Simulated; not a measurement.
## Molecular dynamics of C2H10OSi

input.yaml

```yaml
crystal:
  periodic: [false, false, false]
  atoms:
    - { symbol: Si, position_ang: [0.02847, 1.019785, 0.526071] }
    - { symbol: C, position_ang: [1.012431, -0.944841, 0.784159] }
    - { symbol: O, position_ang: [-0.110801, 0.72762, -1.138159] }
    - { symbol: C, position_ang: [-1.061367, -0.107258, -1.736155] }
    - { symbol: H, position_ang: [0.97104, 2.155572, 0.427339] }
    - { symbol: H, position_ang: [-1.40592, 0.971275, 0.930345] }
    - { symbol: H, position_ang: [0.731901, 0.045495, 1.668462] }
    - { symbol: H, position_ang: [0.374511, 1.008119, 2.19829] }
    - { symbol: H, position_ang: [1.472521, -1.438764, 1.659091] }
    - { symbol: H, position_ang: [1.780653, -0.814931, 0.011289] }
    - { symbol: H, position_ang: [0.202025, -1.591355, 0.421271] }
    - { symbol: H, position_ang: [-0.668178, -1.132234, -1.886058] }
    - { symbol: H, position_ang: [-1.334878, 0.290853, -2.727999] }
    - { symbol: H, position_ang: [-1.992607, -0.189134, -1.138247] }
basis:
  gaussian: { orbitals: def2-SVP }
hamiltonian:
  xc: b3lyp
  dispersion: d4
md:
  timestep: 0.5
  n_steps: 200
  ensemble: nve
  temperature: 300.0
  initial_velocities: maxwell_boltzmann
  seed: 11704
```

Run as:

```bash
$ dft run input.yaml --threads 2 --pin off --max-ram 3072MiB --backend cpu --events-out ev --progress --plain --runs-dir out
```

It starts at the highest image of a converged band. Of that band: Neighbouring images differ by up to 2.7 eV, so the band resolves the path poorly. A vibrational analysis at the climbing image gives one clearly imaginary mode, 1409i cm⁻¹: a first-order saddle point.

Output, in part (step lines, the closing report, with atoms numbered from 0):

```
md step     0: t =     0.00 fs  T =   300.0 K  F+E_penalty+E_count = -12154.67445376 eV  E_kin = 0.465336 eV  conserved = -12154.20911776 eV  (25 SCF iters)
[... lines left out ...]
Total energy: -12156.73458173 eV, -446.7517557480 hartree
Atom 0 at     0.240304     0.749724     0.153585 Å, force     1.532412     1.209515     2.458071 eV/Å
Atom 1 at     1.122496    -0.845271     0.679957 Å, force    -2.083498    -0.476093    -2.024662 eV/Å
Atom 2 at    -0.432482     0.702526    -1.279836 Å, force    -0.714275     0.099028    -2.142736 eV/Å
Atom 3 at    -1.236469     0.064143    -2.223251 Å, force    -0.947985    -0.070883     1.218697 eV/Å
Atom 4 at     1.212106     1.904705     0.206953 Å, force     0.365170    -0.404838    -0.587053 eV/Å
Atom 5 at    -0.575503     1.410709     1.221830 Å, force    -0.723581    -0.703439     0.087497 eV/Å
Atom 6 at    -0.049178     2.230748    12.925817 Å, force     0.032897    -0.015847    -0.152816 eV/Å
Atom 7 at     0.110913     2.153902    12.181474 Å, force    -0.032906     0.015853     0.152784 eV/Å
Atom 8 at     1.915516    -0.540978     1.318037 Å, force     0.950930    -0.115877     1.074520 eV/Å
Atom 9 at     1.519182    -1.272947    -0.284601 Å, force    -0.012145     0.148191     0.797402 eV/Å
Atom 10 at     0.366935    -1.575644     1.087713 Å, force     0.925525     0.432244     0.070351 eV/Å
Atom 11 at    -1.066030    -1.028310    -2.215243 Å, force    -0.218090    -0.034223     0.038978 eV/Å
Atom 12 at    -1.001515     0.414908    -3.221083 Å, force     0.104134     0.357618    -0.544036 eV/Å
Atom 13 at    -2.322817     0.301749    -1.984469 Å, force     0.821411    -0.441249    -0.446999 eV/Å
Dipole moment:    -0.155429    -0.374554    -0.215279 e Å
```

The steps, from the saved trajectory:

```
time (fs)  T (K)  potential energy less start (eV)  conserved less start (meV/atom)
      0.0    300                             0.000                             0.00
      3.0    160                             0.221                             0.23
      6.0    177                             0.192                             0.09
      9.0    176                             0.195                             0.21
     12.0    390                            -0.138                             0.12
     15.0    591                            -0.447                             0.30
     18.0   1100                            -1.241                             0.05
     21.0   1530                            -1.909                            -0.04
     24.0   1619                            -2.042                             0.33
     27.0   1693                            -2.160                             0.07
     30.0   1615                            -2.042                            -0.17
     33.0   1589                            -2.004                            -0.33
     36.0   1463                            -1.800                             0.28
     39.0   1587                            -1.994                             0.14
     42.0   1661                            -2.111                             0.00
     45.0   1668                            -2.122                            -0.03
     48.0   1618                            -2.045                             0.00
     51.0   1511                            -1.875                             0.31
     54.0   1645                            -2.091                            -0.28
     57.0   1593                            -2.008                            -0.16
     60.0   1483                            -1.834                             0.07
     63.0   1320                            -1.575                             0.47
     66.0   1353                            -1.631                             0.21
     69.0   1541                            -1.929                            -0.27
     72.0   1636                            -2.077                            -0.28
     75.0   1629                            -2.059                             0.16
     78.0   1615                            -2.036                             0.28
     81.0   1604                            -2.023                             0.03
     84.0   1526                            -1.902                            -0.05
     87.0   1509                            -1.877                            -0.08
     90.0   1537                            -1.915                             0.22
     93.0   1679                            -2.142                            -0.16
     96.0   1697                            -2.170                            -0.17
     99.0   1555                            -1.944                             0.15
```

The run went to its last step. The conserved energy stayed within 0.47 meV per atom of its start (net change -0.25 meV per atom), so the integration is sound. The system heated up, since it started high on the potential surface and ran downhill. A run of 0.1 ps of so small a system gives no equilibrium averages. The orbitals stay closed-shell, which can raise the energy where a bond breaks towards radicals; this wasn't checked here.

The step under study would form Si1–H8, C2–H7 and break Si1–C2, H7–H8. These pairs go: Si1–H8 1.71 → 12.11 Å, C2–H7 1.36 → 12.68 Å, Si1–C2 2.21 → 1.90 Å, H7–H8 1.16 → 0.77 Å. In the last frame they stand as before the step (other bonds may differ from the relaxed reactants and products). Also parted: Si1–H7 1.66 → 12.86 Å. It ends as C2H8OSi + H2. Pairs count as bonded within 1.25 times the sum of covalent radii (0.12 Å more for H–H).

Last frame:

```xyz
14
Properties=species:S:1:pos:R:3
Si 0.240 0.750 0.154
C 1.123 -0.845 0.680
O -0.432 0.703 -1.280
C -1.236 0.064 -2.223
H 1.212 1.905 0.207
H -0.576 1.411 1.222
H -0.049 2.231 12.926
H 0.111 2.154 12.181
H 1.915 -0.541 1.318
H 1.519 -1.273 -0.285
H 0.367 -1.576 1.088
H -1.066 -1.028 -2.215
H -1.002 0.415 -3.221
H -2.323 0.302 -1.984
```

Time of the run: 8 min on 2 threads of Arm Neoverse V1, with other jobs on the host, peak memory 0.24 GiB.
